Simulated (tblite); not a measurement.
C₄H₁₀FNSi.
Numbering: `[CH3:1][N:2]([SiH3:3])[CH2:4]/[CH:5]=[CH:6]\[F:7]` (hydrogens: H8, H9, H10 on C1; H11, H12, H13 on Si3; H14, H15 on C4; H16 on C5; H17 on C6)

Structure optimised with GFN2-xTB, isolated species.

**Question.** Give the optimised bond lengths and angles.

**Answer.** 
```
            bond  length (Å)   order
           C1–N2       1.442  single
          N2–Si3       1.717  single
           N2–C4       1.444  single
           C4–C5       1.502  single
           C5=C6       1.319  double
           C6–F7       1.347  single
   C1–H8, C1–H10       1.090  single
           C1–H9       1.097  single
         Si3–H11       1.473  single
Si3–H12, Si3–H13       1.463  single
  C4–H14, C4–H15       1.096  single
          C5–H16       1.079  single
          C6–H17       1.080  single
```

Bonds in one row agree within 0.01 Å and their mean is given. Orders are formal, as drawn. A selection of angles:
```
      angle  degrees
   N2–C1–H8    110.3
   N2–C1–H9    111.5
   H8–C1–H9    108.0
  H8–C1–H10    108.8
  C1–N2–Si3    121.7
   C1–N2–C4    112.6
  Si3–N2–C4    122.7
 N2–Si3–H11    115.2
 N2–Si3–H12    105.1
H11–Si3–H12    109.2
H12–Si3–H13    112.8
   N2–C4–C5    110.9
  N2–C4–H14    108.6
  N2–C4–H15    110.9
  C5–C4–H14    108.6
 H14–C4–H15    108.1
   C4–C5–C6    125.3
  C4–C5–H16    115.9
  C6–C5–H16    118.8
   C5–C6–F7    122.3
  C5–C6–H17    126.2
  F7–C6–H17    111.5
```

Dihedral angles: C1–N2–C4–C5 72° (synclinal); N2–C4–C5–C6 -132° (anticlinal); C4–C5–C6–F7 -1° (synperiplanar). The mirror-image conformer, all signs reversed, is as good.

Of the pairs four or more bonds apart, C5···H8 is among the closest relative to their van der Waals radii: 2.64 Å, 91 % of the sum of Bondi's values. N2 (silicon-bound nitrogen) is almost planar (angles 122.7°, 121.7° and 112.6°, sum 357.1°, 0.15 Å off the plane of its three neighbours). The 2 C–C bonds span 1.319 Å (C5=C6, drawn double) to 1.502 Å (C4–C5, drawn single), a spread of 0.183 Å. Si3 (SiH3 silicon) is distorted tetrahedral (angles from 105.1° to 115.2°).

Point group: C1 (no symmetry element, even within 0.4 Å). Its GFN2-xTB frequencies are all real (lowest 31 cm⁻¹). The numbers are those of one conformer. 2 starts were optimised and ended at 0.00 and 0.02 kcal/mol (GFN2-xTB); the lowest of these is shown.

All values are computed, not measured.

Wall time of the runs with 17 atoms in the input: GFN2-xTB harmonic vibrations run, 0.82 s; GFN2-xTB geometry optimisation, 1.2 s. They ran on one thread of Arm Neoverse N1. This isn't a like-for-like benchmark. The hosts were shared with other jobs, which can slow a run.
